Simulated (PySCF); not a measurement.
- structure optimised with GFN2-xTB
- GIAO PBE0/pcSseg-1 shieldings
- program: PySCF
- gas phase, non-relativistic Hamiltonian, one conformer, fast rotation and ring inversion assumed for equivalent nuclei

Scale: TMS for ¹H, ¹³C (reference shieldings calculated alike). Shifts are as computed. Against solution values, carbons near 30 ppm lie about +3 ppm off and those near 130 ppm about +5 ppm. Of 1211 compounds with measured shifts, 218 miss one by over three times the rms of a fit or turn the order of signals round; such compounds aren't used in these exercises.

**Question.** Order these molecules by the shift of their most deshielded carbon, lowest δ first.
A. C=Cc1cpcn1CC
B. CO[C@H](F)C(F)F
C. COc1cc(C)n(C)n1
D. CN(C)c1cccpc1
E. C#C[SiH](C)C

**Answer.** E (102.7 ppm, terminal alkyne carbon), B (121.4 ppm, sp3 CH bonded to 2 F), D (153.9 ppm, aromatic carbon bearing nitrogen), A (159.9 ppm, aromatic CH next to a ring nitrogen), C (168.1 ppm, aromatic carbon bearing oxygen).

**Question.** Order these molecules by the shift of their most deshielded carbon-bound hydrogen, lowest δ first.
A. CO[C@H](F)C(F)F
B. CN(C)c1cccpc1
C. COc1cc(C)n(C)n1
D. C=Cc1cpcn1CC
E. C#C[SiH](C)C

**Answer.** E (1.86 ppm, hydrogen on a terminal alkyne carbon), C (5.61 ppm, hydrogen on an aromatic CH), A (6.17 ppm, hydrogen on an sp3 CH bonded to 2 F), D (7.89 ppm, hydrogen on an aromatic CH), B (8.30 ppm, hydrogen on an aromatic CH).

**Question.** How many ¹³C and ¹H signals does each give (equivalence by symmetry and fast rotation, but not about amide C–N or C=N bonds)? `COc1cc(C)n(C)n1`, `CO[C@H](F)C(F)F`, `C#C[SiH](C)C`, `C=Cc1cpcn1CC`, `CN(C)c1cccpc1`

**Answer.** COc1cc(C)n(C)n1: 6 C, 4 H; CO[C@H](F)C(F)F: 3 C, 3 H; C#C[SiH](C)C: 3 C, 3 H; C=Cc1cpcn1CC: 7 C, 7 H; CN(C)c1cccpc1: 6 C, 5 H.

Cost: 5 timed runs behind this (PBE0/pcSseg-1 NMR shielding; inputs of 12 to 19 atoms) needed 13 s to 2 min of wall time each (median 1.8 min), on one thread of Intel Xeon Platinum 8488C (where recorded). Some hosts were shared with other jobs, which can slow a run.
